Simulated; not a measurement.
Reactions of C₂H₈AlN (`C[N](C)[AlH2]`).

Gas-phase electronic energies from the program, PBE0-D4/def2-TZVP geometries. CCSD(T)/CBS adds triple-zeta CCSD(T) − MP2 to the extrapolated MP2 energy (def2 sets, frozen cores). This one scheme is used for every species. Functionals use def2-TZVPP. One conformer a species, not always the lowest. Close contacts that the SMILES don't draw, and that count in the energies: B···O 1.69 Å in `OC[BH][AlH][SH]`.

| reaction | revPBE-D4 (eV) | MP2/CBS(def2) (eV) | CCSD(T)/def2-SVP (eV) | B97M-V (eV) |
| --- | --- | --- | --- | --- |
| `C[N](C)[AlH2]` + `N=C[SiH3]` → `[AlH2]/[N]=C\[SiH3]` + dimethylamine | 0.11 | 0.17 | 0.19 | 0.09 |
| `C[N](C)[AlH2]` + `OC[BH][AlH][SH]` → `OC[BH][AlH2]` + `C[N](C)[AlH][SH]` | 0.28 | 0.23 | 0.29 | 0.17 |
| `C[N](C)[AlH2]` + `C[SiH2]O[SiH2]F` → `C[N](C)[AlH][F]` + `C[SiH2]O[SiH3]` | -0.33 | -0.36 | -0.45 | -0.22 |
| `C[N](C)[AlH2]` + orthosilicic acid → `CO[Si](O)(O)O` + `C[NH][AlH2]` | 0.39 | 0.43 | 0.37 | 0.37 |
| `C[N](C)[AlH2]` + `NCS` → `[AlH2][NH]CS` + dimethylamine | -0.10 | -0.09 | -0.12 | -0.10 |

(1) Give the CCSD(T)/CBS values in the same order. (Best estimate.)

Largest T1 diagnostic: 0.015, for `[AlH2]/[N]=C\[SiH3]`.

Results:

(1) The calculation gave: 0.17, 0.16, -0.34, 0.39, -0.10 eV.

Wall-clock times of runs on species here: PBE0-D4/def2-TZVP vibrational analysis (14 runs), 52 s to 6.1 min each. They ran on 2 to 4 threads of various AMD EPYC and Arm Neoverse processors (where recorded). Some shared hosts; development build.
